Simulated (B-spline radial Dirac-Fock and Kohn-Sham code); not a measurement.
**Pa⁷⁺: non-radiative channels of the M3 vacancy**

System: protactinium as Pa⁷⁺ in the configuration [Xe] 4f14 5d10 6s2 6p4.

Model: one-electron (LDA, Dirac) transition rates at Dirac-Fock energies. Program: a radial B-spline solver. Kinetic energies are configuration averages from the vacuum level; the two-hole energies are estimated from single-hole states.

```
transition  kinetic energy (eV)  width (meV)  share (%)
   M3-M4N7                63.53          278        2.7
   M3-M5N6                220.0         2650       25.5
   M3-M5N7                232.1         3240       31.1
   M3-M5O1                296.8          294        2.8
   M3-M5O2                362.7          308        3.0
   M3-M5O3                    –          331        3.2
   M3-N3N4               2277.1          196        1.9
   M3-N3N5               2320.3          253        2.4
   M3-N3N7               2671.5          218        2.1
   M3-N6N7               3314.1          225        2.2
```

A dash stands for an energy that rests on an unreliable hole state.

Coster-Kronig rates are the weakest part of this model and often come out 1.5 to 2.5 times too large. The listed channels hold 77 % of the non-radiative rate. Summed by principal shells, of 10.4 eV in all: MMN 61.1 %, MNN 18.0 %, MMO 14.3 %, MNO 3.9 %, MMP 1.9 %, MNP 0.4 %.

Values without a named source are computed, but for edge energies of neutral atoms, which are taken from tables.
